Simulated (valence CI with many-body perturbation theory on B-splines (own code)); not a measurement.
## Sensitivity of CI+MBPT for Mt104+

Computed by relativistic CI+MBPT: three valence electrons over a frozen Dirac-Fock core [He], radial functions for each j: 6 s, 6 p, 5 d, 3 f, 1 g, with the one-electron correlation potential Σ1 (screened to all orders), the two-electron term Σ2, the three-electron term Σ3, Breit, model QED; selected single and double excitations, second order for the rest, scaled by the run's own slope (own B-spline code, finite nucleus).

No measured spectrum was set against this ion. As an estimate, large intervals hold to a few tenths of a per cent, small ones and those within an open d or f shell to about a per cent.

The reference run has the lowest level (2s^2 2p1/2) J=1/2 and an ionisation energy of 49351.3 eV. Its largest variational space holds 3064 state functions.

Levels are named by their leading jj configuration (3d3/2^4 stands for four electrons in 3d with j = 3/2), which in mixed levels can hold well under half, so a name can repeat and another be missing. Letters in brackets count levels of one name in rising energy.

Changed runs:
A. scale of Σ1 1 → 0.9
B. highest l with Σ1, explicit Σ2 and valence Breit (higher l get mean screening factors) 3 → 0
C. three-electron term on → off
D. start configuration 2s2 2p1 → 2s2 3p1 (bad on purpose)

Excitation energies of the reference run in eV, and shifts in cm⁻¹:

| Level | Reference | A | B | C |
| --- | --- | --- | --- | --- |
| (2s 2p1/2^2) J=1/2 | 514 | +733 | -320882 | +494 |
| (2s^2 2p3/2) J=3/2 | 9830 | -728 | -640 | +963 |
| (2s 2p1/2 2p3/2) J=3/2 [a] | 10168 | -3.5 | -200502 | +792 |
| (2s 2p1/2 2p3/2) J=5/2 | 10204 | -1.8 | +145875 | +1029 |
| (2s 2p1/2 2p3/2) J=3/2 [b] | 10349 | -2.8 | -65051 | +1621 |
| (2s 2p1/2 2p3/2) J=1/2 | 10355 | -2.6 | -203361 | +1565 |
| (2p1/2^2 2p3/2) J=3/2 | 10866 | +715 | -296200 | +1731 |
| (2s 2p3/2^2) J=5/2 | 20028 | -748 | -23303 | +1354 |
| (2s 2p3/2^2) J=1/2 | 20225 | -750 | -343099 | +1718 |
| (2s 2p3/2^2) J=3/2 | 20227 | -749 | -181258 | +1693 |
| (2p1/2 2p3/2^2) J=3/2 | 20597 | -6.3 | -199124 | +1689 |
| (2p1/2 2p3/2^2) J=5/2 | 20610 | -5.8 | +77678 | +1689 |
| Ionisation energy (eV) | 49351.3 | -0.12 | +13.5 | +0.21 |

Run D: It gave no result: the start configuration must fill the lowest shells above the core. The program said: "3p is not the lowest shell of its kind above the core".

Time and hardware: 4 of the runs behind this took 2.3 to 3.8 s of wall time each, on one thread of Arm Neoverse V2. The hosts were shared with other jobs, which can slow a run.
